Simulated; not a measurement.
Species: Pr4+. Configuration: [Xe] 5d1 (not the ground configuration).

All-electron calculation, Dirac Kohn-Sham, PBE, spin-unpolarised, spherical densities, point nucleus; open shells fill j = l - 1/2 first. Program: a radial shooting solver on a logarithmic mesh with Libxc functionals.

Energy parts (eV):
| part | energy |
|---|---|
| total | -251412.30 |
| kinetic | 270474.37 |
| electron-nucleus | -610295.22 |
| Hartree | 94243.78 |
| exchange-correlation | -5835.23 |

Orbitals (lengths in bohr, moments of r in powers of bohr):
orbital	occ.	eigenvalue (eV)	<r>
1s1/2	2	-41838.45	0.02409
2s1/2	2	-6779.348	0.1026
2p1/2	2	-6409.643	0.08607
2p3/2	4	-5927.585	0.09238
3s1/2	2	-1513.953	0.2720
3p1/2	2	-1356.874	0.2618
3p3/2	4	-1261.426	0.2741
3d3/2	4	-987.4335	0.2454
3d5/2	6	-966.8918	0.2492
4s1/2	2	-349.6386	0.6176
4p1/2	2	-290.5275	0.6336
4p3/2	4	-269.4289	0.6601
4d3/2	4	-172.0152	0.7045
4d5/2	6	-168.2185	0.7136
5s1/2	2	-84.8275	1.402
5p1/2	2	-67.1380	1.529
5p3/2	4	-63.4100	1.592
5d3/2	1	-38.1480	2.000
5d5/2	0	-37.6625	2.023

The highest occupied level is 5d3/2 at -38.148 eV. The density falls to 0.001 e/bohr^3 at r = 3.41 bohr. Summed over all electrons, <r^2> = 36.62 bohr^2, which gives a Langevin (diamagnetic) susceptibility term of -29 x 10^-6 cm^3/mol.

The calculation behind this needed 0.2 s (wall time) on one thread (processor not recorded).
